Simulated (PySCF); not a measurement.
Isomers of C6H10O2S, one GFN2-xTB conformer each. Single-point energies are computed at PBE0/pcSseg-1 (PySCF, gas phase, no added dispersion term), electronic only.

Problem. Rank them by PBE0/pcSseg-1 energy, lowest first (kcal/mol).
A. `[CH2:1]=[C:2]([CH3:3])[C:4](=[CH2:5])[S:6]([CH3:7])(=[O:8])=[O:9]` with C1–C2–C4–C5 -161°, C2–C4–S6–C7 62°
B. `[CH2:1]=[CH:2][CH2:3][S:4](=[O:5])(=[O:6])[CH2:7][CH:8]=[CH2:9]` with C1–C2–C3–S4 -111°, C2–C3–S4–O5 175°, C3–S4–C7–C8 -179°, S4–C7–C8–C9 -106°
C. `[CH3:1][CH2:2][O:3][C@@H:4]1[CH2:5][C:6](=[O:7])[CH2:8][S:9]1` with C1–C2–O3–C4 78°, C2–O3–C4–C5 -174°, O3–C4–C5–C6 -82°, C4–C5–C6–O7 160°, C5–C6–C8–S9 -7°, C6–C8–S9–C4 25°
D. `[O:1]=[CH:2][C@H:3]1[CH2:4][CH2:5][S@@:6](=[O:7])[CH2:8][CH2:9]1` with O1–C2–C3–C4 -136°, C2–C3–C4–C5 -173°, C3–C4–C5–S6 -67°, C4–C5–S6–O7 -46°, C5–S6–C8–C9 -61°
E. `[C@H]12CC[C@@H](CC2)S1(=O)=O`
F. `[CH3:1][CH2:2][C@@H:3]1[CH:4]=[CH:5][S:6](=[O:7])(=[O:8])[CH2:9]1` with C1–C2–C3–C4 55°, C2–C3–C4–C5 -111°, C4–C5–S6–O7 107°, C5–S6–C9–C3 14°, C2–C3–C9–S6 106°

Solution. C (0.0), D (26.1), E (32.1), F (48.6), A (64.7), B (69.7).

As drawn, the lowest has a C=O bond, which the highest lacks; the highest has an S=O bond and a C=C bond outside aromatic rings, which the lowest lacks. GFN2-xTB itself gives, in the same order: 8.4, 23.1, 0.0, 29.1, 54.5, 59.6. GFN2-xTB puts O=S1(=O)[C@H]2CC[C@@H]1CC2 lowest instead; measured from each level's own lowest isomer, the values differ by up to 32.1 kcal/mol (O=S1(=O)[C@H]2CC[C@@H]1CC2: 0.0 against 32.1).

Problem. Which frontier levels, dipoles and rotational constants go with these structures?

Solution. 
```csv
SMILES,"HOMO (eV, PBE0/pcSseg-1)",LUMO (eV),dipole (D),"A, B, C (MHz)"
CCO[C@@H]1CC(=O)CS1,-6.83,-0.76,2.87,"2606, 890.6, 758.7"
O=C[C@H]1CC[S@@](=O)CC1,-6.79,-0.86,4.60,"2824, 914.1, 829.1"
O=S1(=O)[C@H]2CC[C@@H]1CC2,-7.70,0.91,5.15,"2166, 1723, 1422"
CC[C@@H]1C=CS(=O)(=O)C1,-8.00,-0.83,5.40,"2572, 1162, 1068"
C=C(C)C(=C)S(C)(=O)=O,-7.47,-1.58,4.93,"2288, 1134, 945.9"
C=CCS(=O)(=O)CC=C,-7.53,-0.75,4.36,"2211, 974.4, 819.1"
```

Run times: 6 timed runs behind this (PBE0/pcSseg-1 NMR shielding; inputs of 19 atoms) took 30 to 73 s of wall time each (median 51 s), on one thread of Arm Neoverse N1 or Intel Xeon 6975P-C (where recorded). Some hosts were shared with other jobs.
